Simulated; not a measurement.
Consider the cleavage of the Si–B bond: `CB[SiH2]N` + `[NH2][GeH2][OH]` → `N[SiH2][O][GeH2][NH2]` + `BC`.

Computed with an electronic-structure code on PBE0-D4/def2-TZVP structures; ΔE is electronic, products minus reactants. CBS: MP2 limit from def2 TZ/QZ plus the TZ coupled-cluster correction, frozen cores. This one scheme is used for every species. DFT in def2-TZVPP. B3LYP here is the variant with VWN-RPA as its local correlation; programs differ in this. For Ge outer-core shells are correlated without core-valence functions, which leaves a few kJ/mol of doubt a bond. Scalar relativity is left out up to krypton. One conformer a species, not always the lowest.

| level | ΔE (kJ/mol) | difference from CCSD(T)/CBS |
| --- | --- | --- |
| PBE-D4 | -135.4 | 22.2 |
| r2SCAN-D4 | -153.5 | 4.1 |
| PBE0-D4 | -143.8 | 13.8 |
| ωB97M-V | -161.1 | -3.5 |
| B2PLYP | -160.0 | -2.4 |
| PBE | -131.1 | 26.5 |
| r2SCAN | -152.2 | 5.4 |
| PBE0 | -139.9 | 17.7 |
| B3LYP | -151.8 | 5.8 |
| HF/def2-TZVPP | -175.2 | -17.6 |
| MP2/def2-TZVPP | -167.7 | -10.1 |
| CCSD/def2-TZVPP | -160.7 | -3.1 |
| CCSD(T)/def2-TZVPP | -159.7 | -2.1 |
| HF/CBS(def2) | -176.1 | -18.5 |
| MP2/CBS(def2) | -165.5 | -7.9 |
| CCSD/CBS(def2) | -158.5 | -0.9 |
| CCSD(T)/CBS | -157.6 | 0 |

Largest T1 diagnostic among the species: 0.011.

From PBE to PBE0 (25 % exact exchange), in def2-TZVPP and without D4, ΔE moves by −8.9 kJ/mol. In def2-TZVPP, CCSD(T) changes the Hartree–Fock value by +15.4 kJ/mol (the triples alone add +1.0 kJ/mol) and MP2 changes it by +7.5 kJ/mol. The D4 term adds −6.7 kJ/mol with B3LYP and −3.9 kJ/mol with PBE0; it sums over pairs of atoms, weighted by their polarisabilities, and B3LYP, whose exchange is more repulsive, gets the larger term.

CCSD(T)/CBS has its own doubt, a few kJ/mol and more with outer-core shells, so smaller differences from it don't rank the levels.

Wall-clock times of runs on species here (7 to 13 atoms): PBE-D4/def2-TZVPP single point (4 runs), 1.5 to 3.6 s each on 2 threads, plus one NVIDIA H100 GPU for one of the runs; PBE0-D4/def2-TZVP vibrational analysis (3 runs), 38 s to 3.1 min each on 2 threads. They ran on various AMD EPYC and Arm Neoverse processors (where recorded). Some hosts and some GPUs were shared with other jobs. The program was a development build.
